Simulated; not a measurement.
Reactions of C$_{3}$H$_{9}$FGeO (`CC(C)[O][GeH2][F]`).

Calculated with an electronic-structure code (gas phase, PBE0-D4/def2-TZVP geometries, no zero-point term in ΔE). CCSD(T)/CBS adds triple-zeta CCSD(T) − MP2 to the extrapolated MP2 energy (def2 sets, frozen cores). For Ge outer-core shells are correlated without core-valence functions, which leaves a few kJ/mol of doubt a bond. Scalar relativity is left out up to krypton. One conformer a species, not always the lowest.

Problem. Order these by ΔE at CCSD(T)/CBS, lowest first. (An estimate is asked.)
A. `CC(C)[O][GeH2][F]` + `B[SiH2]C` → `C[SiH2][GeH2][F]` + `BOC(C)C`
B. `CC(C)[O][GeH2][F]` + `[NH2][AlH][SiH3]` → `[NH2][AlH][GeH2][F]` + `CC(C)O[SiH3]`
C. `CC(C)[O][GeH2][F]` + `C=CC(C)Cl` → `C[CH](Cl)[GeH2][F]` + `C=COC(C)C`
D. `CC(C)[O][GeH2][F]` + `CC(C)(C)N` → `CC(C)NC(C)(C)C` + `[OH][GeH2][F]`

Solution. A (-34.4 kcal/mol), B (-14.2 kcal/mol), D (+1.2 kcal/mol), C (+19.5 kcal/mol).

Largest T1 diagnostic: 0.013, for `[NH2][AlH][SiH3]`.

Wall-clock times of runs on species here: PBE0-D4/def2-TZVP vibrational analysis (11 runs), 44 s to 5.1 min each. They ran on 2 to 4 threads of various AMD EPYC and Arm Neoverse processors (where recorded), plus one NVIDIA H100 GPU for 2 of the runs. Some shared hosts and GPUs; development build.
